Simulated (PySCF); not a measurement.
Work out the structure from these simulated measurements.

Formula: C2H7BN2.

- Rotational structure: rotational constants A, B, C: 8.353, 3.738, 2.635 GHz [PBE0-D3(BJ)/def2-SVP]
- Triplet: lowest triplet excitation (Tamm–Dancoff): 4.04 eV [TDA PBE0/def2-SVPD]
- NMR, other nuclei: isotropic shieldings of nuclei other than C and H, by class: 76 (1 B), 204 (2 N) ppm [GIAO PBE0/pcSseg-1]
- Polarisability: 57.5 au [PBE0/def2-SVPD]
- Dipole: 1.21 D [PBE0/def2-SVPD]
- Valence photoelectron: vertical ionisation energy: 9.09 eV [ΔSCF PBE0/def2-SVPD]
- XPS: B1s 195.4, C1s 289.7, C1s 290.0, N1s 404.5 (×2) eV [ΔSCF SCAN, pcX-2 on the ionised atom, pcseg-1 elsewhere, spin-free X2C]
- 13C NMR: chemical shifts (computed TMS as zero) by class: 147.5 (1 C), 135.4 (1 C) ppm [GIAO PBE0/pcSseg-1]

The electronic properties come from PySCF, for the isolated species, density fitting. Levels stand in brackets. Geometry: PBE0-D3(BJ)/def2-SVP; no solvent, vibrations or thermal averaging. NMR classes are plain means over equivalent atoms (diastereotopic ones count apart unless rotation or inversion swaps them), as if these changed places fast.

Problem. Give a SMILES that accounts for the data.

Solution. Numbering: `[CH2:1]=[CH:2][B:3]([NH2:4])[NH2:5]`. 2 carbons fall into 2 classes; from least to most shielded: alkene CH carbon [C2] (147.5 ppm), terminal =CH2 carbon [C1] (135.4 ppm). The other shieldings belong to: 76 ppm, three-coordinate boron [B3]; 204 ppm, boron-bound nitrogen [N4/N5]. The core levels belong to: B1s 195.4 eV, three-coordinate boron [B3]; C1s 289.7 eV, alkene CH carbon [C2]; C1s 290.0 eV, terminal =CH2 carbon [C1]; N1s 404.5 eV, boron-bound nitrogen [N4/N5]. One atom of each topological class was ionised and stands for its class. The hole state at 289.7 eV has ⟨S²⟩ = 0.82 against 0.75, so that value is less sure. The first electron is taken from the HOMO, whose largest Löwdin shares are 0.41 on a boron-bound nitrogen, 0.36 on a boron-bound nitrogen and 0.09 on the three-coordinate boron. The optimised geometry has point group C1 and is an asymmetric top. Structure: `C=CB(N)N`. Computed isomers that give other values at the same levels: `C[NH2+][BH2-]C#N` (13C chemical shifts (computed TMS as zero) by class: 135.2 (1 C), 33.3 (1 C) ppm); `C[B@@H-]([NH3+])C#N` (13C chemical shifts (computed TMS as zero) by class: 137.2 (1 C), 3.9 (1 C) ppm); `B1NCCN1` (core binding energies: B1s 195.2, C1s 291.5 (×2), N1s 404.4 (×2) eV). The assignments are read from this structure; whether some other isomer fits the data as well wasn't checked.

The values belong to the conformer `[CH2:1]=[CH:2][B:3]([NH2:4])[NH2:5]`: C1–C2–B3–N4 -153°, H–N4–B3–C2 5°, H–N4–B3–C2 178°, H–N5–B3–C2 10°, H–N5–B3–C2 -178°.

Run times: 7 timed runs behind this (inputs of 12 atoms) took 6.6 to 44 s of wall time each (median 28 s), on one thread (processor not recorded). Among them: PBE0/pcSseg-1 NMR shielding (3 runs), 6.6 to 9.4 s each; PBE0-D3(BJ)/def2-SVP geometry optimisation, 28 s; TDDFT PBE0/def2-SVPD, 44 s. The times give a sense of scale, and aren't a controlled comparison.
